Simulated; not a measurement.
C₆H₉BClNSi (`BN([SiH2]Cl)c1ccccc1`), relaxed with RKS PBE0-D4/def2-TZVP in the Gaussian-basis code of the program from a PBE-D4/def2-SVP geometry. The force threshold is 0.005 eV/Å; the program also tests the step.

Total charge 0; spin multiplicity 1.

Start:

```xyz
19

B    -2.506   -0.280   -0.548
N    -1.390    0.395    0.009
Si   -1.534    2.067    0.600
Cl   -0.516    3.333   -0.700
C    -0.070   -0.177   -0.009
C     0.547   -0.485   -1.236
C     1.832   -1.045   -1.255
C     2.517   -1.289   -0.054
C     1.906   -0.974    1.169
C     0.618   -0.420    1.195
H    -3.580    0.290   -0.567
H    -2.366   -1.406   -0.983
H    -0.882    2.198    1.942
H    -2.981    2.432    0.630
H     0.009   -0.276   -2.172
H     2.304   -1.286   -2.219
H     3.528   -1.723   -0.072
H     2.433   -1.166    2.116
H     0.131   -0.189    2.154
```

| step | energy (eV) | largest force (eV/Å) | largest move (Å) |
| --- | --- | --- | --- |
| 1 | -28924.1523 | 0.515 | 0.000 |
| 2 | -28924.2579 | 0.320 | 0.038 |
| 3 | -28924.2676 | 0.087 | 0.023 |
| 4 | -28924.2680 | 0.073 | 0.010 |
| 5 | -28924.2682 | 0.031 | 0.021 |
| 6 | -28924.2684 | 0.008 | 0.006 |
| 7 | -28924.2684 | 0.007 | 0.005 |
| 8 | -28924.2685 | 0.005 | 0.005 |
| 9 | -28924.2685 | 0.004 | 0.004 |
| 10 | -28924.2685 | 0.005 | 0.007 |
| 11 | -28924.2685 | 0.006 | 0.005 |
| 12 | -28924.2685 | 0.003 | 0.006 |
| 13 (rejected) | -28924.2685 | 0.011 | 0.005 |
| 14 | -28924.2685 | 0.001 | 0.003 |

End:

```xyz
19

B    -2.473   -0.271   -0.550
N    -1.370    0.404    0.003
Si   -1.519    2.037    0.595
Cl   -0.555    3.327   -0.676
C    -0.062   -0.171   -0.012
C     0.544   -0.486   -1.222
C     1.811   -1.045   -1.238
C     2.486   -1.283   -0.051
C     1.885   -0.962    1.156
C     0.615   -0.408    1.179
H    -3.535    0.279   -0.560
H    -2.326   -1.373   -0.987
H    -0.858    2.173    1.910
H    -2.950    2.388    0.641
H     0.015   -0.282   -2.145
H     2.275   -1.289   -2.187
H     3.479   -1.717   -0.066
H     2.403   -1.150    2.089
H     0.136   -0.171    2.122
```

It took 29 s on 4 threads of an AMD EPYC 7R13 on a shared host and a share of an NVIDIA H100 80 GB, with 1.1 GiB of host memory at the peak.
